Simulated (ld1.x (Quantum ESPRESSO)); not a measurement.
Fe: TM pseudisation with PBE, scalar-relativistic reference atom.

* Element: Fe
* Generator: ld1.x (Quantum ESPRESSO) 7.5
* Type: norm-conserving Troullier–Martins (Kleinman–Bylander form)
* Functional: PBE
* Relativity: scalar-relativistic
* Frozen core: [Ne] 3s2
* Valence charge: 14
* Reference configuration: 3p6 3d6 4s1.75 4p0.25
* Partial waves: 4s (bound): rc 2.55 bohr; 3p (bound): rc 0.90 bohr; 3d (bound): rc 1.35 bohr
* Local potential: all-electron potential smoothed inside 2.15 bohr (lloc = -1)
* Core correction: none

Occupied shells without a wave of their own: 4p. They enter only through the test configuration that unscreens the potential.

What the tests gave:

| Item | Value |
| --- | --- |
| Cutoffs needed | 140 Ry and 230 Ry (the cutoffs (Ry, on a coarse ladder) from which the occupation-weighted sum of valence levels, in a spherical-Bessel basis at the reference potential, stays within 10 and 1 mRy of its value at 400 Ry) |
| Ghost test | no extra level below or beside the all-electron valence levels (s, p, d, f tested) (spherical-Bessel basis up to 400 Ry, 20 bohr box) |
| Largest excitation error | +168 meV (all-electron minus pseudo) for 3p6 3d4 4s0 4p0, out of 7 test configurations |

Generation and tests took about 2.4 s on one core of a shared server CPU.
